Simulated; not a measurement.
Reactions of CH7FO2Si2, SMILES `CO[SiH](F)O[SiH3]`.

Computed with an electronic-structure code on PBE0-D4/def2-TZVP structures; ΔE is electronic, products minus reactants. CCSD(T)/CBS adds triple-zeta CCSD(T) − MP2 to the extrapolated MP2 energy (def2 sets, frozen cores). This one scheme is used for every species. def2 core potentials past Kr. For Br, Ge, Sb, Sn, W outer-core shells are correlated without core-valence functions, which leaves a few kJ/mol of doubt a bond. Scalar relativity is left out up to krypton. One conformer a species, not always the lowest.

(1) Order these by ΔE at CCSD(T)/CBS, lowest first. (An estimate is asked.)
A. `CO[SiH](F)O[SiH3]` + `[OH][GeH3]` → `[SiH3][O][GeH3]` + `CO[SiH](O)F`
B. `CO[SiH](F)O[SiH3]` + `[Cl][SnH]([Cl])[Br]` → `CO[SiH](F)O[SiH2]Cl` + `[Cl][SnH2][Br]`
C. `CO[SiH](F)O[SiH3]` + NH₃ → `CO[SiH](N)F` + `O[SiH3]`
D. `CO[SiH](F)O[SiH3]` + `OB[SiH3]` → `F[SiH]([SiH3])O[SiH3]` + `COBO`
E. `CO[SiH](F)O[SiH3]` + `CSB(Cl)Cl` → `CO[SiH](F)SC` + `[SiH3]OB(Cl)Cl`
F. `CO[SiH](F)O[SiH3]` + `[NH2][W](=[O])(=[S])[Cl]` → `F[SiH](Cl)O[SiH3]` + `C[O][W]([NH2])(=[O])=[S]`
G. `CO[SiH](F)O[SiH3]` + `S[CH2][SbH2]` → `[SiH3][CH](S)[SbH2]` + `CO[SiH](O)F`
H. `CO[SiH](F)O[SiH3]` + H–F → `F[SiH](F)O[SiH3]` + CH₃OH

Largest T1 diagnostic: 0.022, for `[NH2][W](=[O])(=[S])[Cl]`.

Answers

(1) H (-9.1 kcal/mol), D (-7.1 kcal/mol), B (-4.8 kcal/mol), A (+0.6 kcal/mol), E (+5.0 kcal/mol), F (+8.3 kcal/mol), C (+16.3 kcal/mol), G (+23.6 kcal/mol).

Wall-clock times of runs on species here (2 to 13 atoms): PBE0-D4/def2-TZVP relaxation (24 runs), 0.76 s to 2.6 min each on 2 to 4 threads, plus one NVIDIA H100 GPU for 5 of the runs; PBE0-D4/def2-TZVP vibrational analysis (21 runs), 1.2 s to 3.7 min each on 2 to 4 threads, plus one NVIDIA H100 GPU for 2 of the runs. They ran on various AMD EPYC, Arm Neoverse and Intel Xeon processors (where recorded). Some hosts and some GPUs were shared, and the program was a development build.
